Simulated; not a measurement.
A series at B: from `NB(N)N`, ligands are replaced one by one, each step taking up CH₃OH and setting free NH₃; n counts the steps. PBE0-D4/def2-TZVP geometries. Each molecule was computed in one conformer, which needn't be the lowest.

| n | molecule | HOMO energy, ωB97M-V/def2-TZVPP (eV) |
| --- | --- | --- |
| 0 | `NB(N)N` | -8.96 |
| 1 | `COB(N)N` | -9.15 |
| 2 | `COB(N)OC` | -9.71 |
| 3 | `COB(OC)OC` | ? |

Question: By hand: fit a straight line y = ȳ + b (n − n̄) to the 3 given rows and predict n = 3.

Answer: n̄ = 1.000, ȳ = -9.273; Σ(n − n̄)(y − ȳ) = -0.750, Σ(n − n̄)² = 2.000, so b = -0.375 eV a step. Prediction: -9.273 + (-0.375) × (2.000) = -10.02 eV.

Question: By hand: compare with the computed value, -10.55 eV, and give the steps along the whole series.

Answer: The line misses by -0.53 eV (computed minus predicted). Steps: -0.19, -0.56, -0.84 eV.

The steps grow at each stage, from -0.19 to -0.84 eV, so the series is curved and an end member is harder to predict than an inner one. The highest orbital can change its character along such a series. The miss is 33.3 % of the series' range.

Wall-clock times of runs on species here: PBE0-D4/def2-TZVP vibrational analysis (3 runs), 1.8 to 3.2 min each. They ran on 2 to 8 threads of various AMD EPYC and Arm Neoverse processors, plus one NVIDIA H100 GPU for one of the runs. Shared hosts and GPUs; development build.
